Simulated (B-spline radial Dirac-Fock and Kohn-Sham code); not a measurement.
X-ray scattering factor of Cf⁷⁴⁺

System: the Cf⁷⁴⁺ ion, 1s2 2s2 2p6 3s2 3p6 3d6.

Calculated with a radial B-spline solver, using Dirac-Fock orbitals of the configuration average with a finite nucleus. f₀ is the Fourier transform of the spherical electron density, S the Waller-Hartree incoherent function, and s = sin θ/λ.

```csv
s (Å⁻¹),f₀,S
0,24.000,0.000
0.05,23.995,0.005
0.1,23.979,0.019
0.15,23.953,0.044
0.2,23.916,0.077
0.25,23.869,0.121
0.3,23.811,0.173
0.35,23.744,0.235
0.4,23.666,0.306
0.45,23.579,0.386
0.5,23.481,0.475
0.6,23.258,0.678
0.7,22.998,0.912
0.8,22.703,1.177
0.9,22.376,1.469
1,22.018,1.786
1.1,21.631,2.125
1.2,21.220,2.484
1.4,20.330,3.249
1.6,19.371,4.059
1.8,18.365,4.894
2,17.333,5.736
2.5,14.770,7.784
3,12.422,9.644
3.5,10.439,11.264
4,8.869,12.649
5,6.817,14.841
6,5.708,16.477
```

f₀ starts at the number of electrons, 24, and has fallen to half at s ≈ 3.11 Å⁻¹. The sum of ⟨r²⟩ over the electrons is 0.2859 bohr².
